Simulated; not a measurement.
Reactions of C3H6BI, SMILES `C=C(I)BC`.

Program: an electronic-structure code. Geometries: PBE0-D4/def2-TZVP. ΔE: electronic, gas phase. CCSD(T)/CBS adds triple-zeta CCSD(T) − MP2 to the extrapolated MP2 energy (def2 sets, frozen cores). This one scheme is used for every species, atoms too. DFT in def2-TZVPP. B3LYP here is the variant with VWN-RPA as its local correlation; programs differ in this. Open shells (•) are unrestricted, without spin–orbit coupling. Spin–orbit coupling would lower the free atoms: a little for B, C; strongly for I. def2 core potentials past Kr. For Br, I, In outer-core shells are correlated without core-valence functions, so the limit isn't a true one: a few kJ/mol of doubt a bond, and 10 to 20 or more in all where bonds break to atoms. Scalar relativity is left out up to krypton. One conformer a species, not always the lowest.

```tsv
reaction	MP2/CBS(def2) (kJ/mol)	PBE0-D4 (kJ/mol)	B3LYP-D4 (kJ/mol)	ωB97M-V (kJ/mol)	CCSD(T)/CBS(def2) (kJ/mol)
`C=C(I)BC` + `[OH][AlH2]` → `C[BH][AlH][OH]` + `C=CI`	83	68	73	74	73
`C=C(I)BC` + `O[SiH2][SiH3]` → `CBO[SiH2][SiH3]` + `C=CI`	-99	-102	-109	-108	-104
`C=C(I)BC` + `N[SiH](O)F` → `CBO[SiH](N)F` + `C=CI`	-96	-100	-106	-105	-101
`C=C(I)BC` + H₂S → `C=C(S)I` + `BC`	80	83	83	85	86
`C=C(I)BC` + `BNC` → `BN(C)BC` + `C=CI`	-58	-55	-56	-60	-59
`C=C(I)BC` + H–F → `C=C(F)BC` + HI	66	30	26	24	47
`C=C(I)BC` + `[OH][InH][Cl]` → `C=[C](I)[In]([OH])[Cl]` + `BC`	42	58	55	56	46
`C=C(I)BC` → B• + 3 C• + 6 H• + I•	4274	4245	4213	4206	4197
`C=C(I)BC` + HBr → `C=C(Br)BC` + HI	15	5	6	4	11
`C=C(I)BC` + `C[SiH2]N` → `CBN[SiH2]C` + `C=CI`	-97	-101	-103	-104	-101
```

Largest T1 diagnostic: 0.015, for `[OH][InH][Cl]`.

Wall-clock times of runs on species here (2 to 15 atoms): PBE0-D4/def2-TZVPP single point (22 runs), 0.15 to 5.5 s each on 2 to 4 threads, plus one NVIDIA H100 GPU for 2 of the runs; PBE0-D4/def2-TZVP vibrational analysis (19 runs), 1.2 s to 4.1 min each on 2 to 4 threads, plus one NVIDIA H100 GPU for one of the runs. They ran on various AMD EPYC, Arm Neoverse and Intel Xeon processors (where recorded). Some hosts and some GPUs were shared, and the program was a development build.
